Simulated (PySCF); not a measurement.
Two species compared at the same levels of theory.

First species: C₇H₈FN.
Z-matrix (Å and degrees, GFN2-xTB geometry), rows numbered from 1:
```
N 
C   1  1.4579
C   2  1.5102  1  112.96
C   3  1.3905  2  120.67  1   -88.19
C   4  1.3840  3  120.85  2   176.29
C   5  1.3840  4  120.41  3    -0.27
C   6  1.3825  5  118.25  4    -0.08
F   7  1.3508  6  118.96  5  -179.90
C   7  1.3816  6  122.21  5     0.10
H   1  1.0150  2  110.08  3   -59.50
H   1  1.0150  2  110.07  3    58.82
H   2  1.0930  1  107.45  3  -121.65
H   2  1.0928  1  107.44  3   121.78
H   4  1.0806  3  119.42  2    -4.07
H   5  1.0795  4  119.98  3   179.67
H   6  1.0782  5  121.78  4   179.68
H   9  1.0796  3  121.10  2     4.15
```

Second species: C7H8FN.
InChI=1S/C7H8FN/c8-7-3-1-6(5-9)2-4-7/h1-4H,5,9H2

Levels: CAM-B3LYP/def2-SVPD for dipole moment, HOMO energy, LUMO energy, HOMO–LUMO gap, static isotropic polarisability and electronic spatial extent ⟨r²⟩ about the centre of nuclear charge; TDDFT CAM-B3LYP/def2-SVPD for lowest singlet excitation; TDA CAM-B3LYP/def2-SVPD for lowest triplet excitation (Tamm–Dancoff); GFN2-xTB for rotational constant A and rotational constant C. Geometries: GFN2-xTB. Each structure is a single optimised conformer of the isolated species, non-relativistic unless stated. Electronic properties by PySCF.

Dipoles, sizes and rotational constants follow the conformer. The torsions of the flexible species, by atom-mapped SMILES:
- `[NH2:1][CH2:2][c:3]1[cH:4][cH:5][cH:6][c:7]([F:8])[cH:9]1`: N1–C2–C3–C4 -88°, H–N1–C2–C3 -59°, H–N1–C2–C3 59°
- `[NH2:1][CH2:2][c:3]1[cH:4][cH:5][c:6]([F:7])[cH:8][cH:9]1`: N1–C2–C3–C4 88°, H–N1–C2–C3 59°, H–N1–C2–C3 -59°

| property | column X | column Y |
| --- | --- | --- |
| dipole moment | 1.50 D | 0.49 D |
| HOMO energy | -8.26 eV | -8.11 eV |
| LUMO energy | 0.45 eV | 0.41 eV |
| HOMO–LUMO gap | 8.71 eV | 8.52 eV |
| lowest singlet excitation | 5.40 eV | 5.31 eV |
| lowest triplet excitation (Tamm–Dancoff) | 4.12 eV | 4.10 eV |
| static isotropic polarisability | 88.2 au | 88.1 au |
| electronic spatial extent ⟨r²⟩ about the centre of nuclear charge | 1280 bohr² | 1343 bohr² |
| rotational constant A | 2.980 GHz | 4.492 GHz |
| rotational constant C | 0.886 GHz | 0.835 GHz |

Which column belongs to which species?

Column X is the first species and column Y the second. The first has 17 atoms and 66 electrons, the second 17 and 66.

How does each property change from the first species to the second?

dipole moment -1.01 D; HOMO energy +0.15 eV; LUMO energy -0.04 eV; HOMO–LUMO gap -0.19 eV; lowest singlet excitation -0.09 eV; lowest triplet excitation (Tamm–Dancoff) -0.02 eV; static isotropic polarisability -0.1 au; electronic spatial extent ⟨r²⟩ about the centre of nuclear charge +63 bohr²; rotational constant A +1.512 GHz; rotational constant C -0.051 GHz.

On the first: In wavenumbers S1 is 43500 cm⁻¹ (1 eV = 8065.54 cm⁻¹). The polarisability is 13.08 Å³ as a volume (1 au = 0.148185 Å³), or 1.34 au for each of the 66 electrons.

On the second: The 8 singlets span 5.31 to 7.20 eV, and their oscillator strengths add up to 1.21. The vertical singlet–triplet gap S1 − T1 is 1.21 eV (TDDFT singlet less Tamm–Dancoff triplet; S1: HOMO→LUMO, weight 0.68; T1: HOMO→LUMO+1, weight 0.45, beside HOMO−2→LUMO, weight 0.34).

Run times: of two timed runs behind this (TDDFT CAM-B3LYP/def2-SVPD; inputs of 17 atoms), the shorter took 46 s of wall time and the longer 63 s, on one thread (processor not recorded).
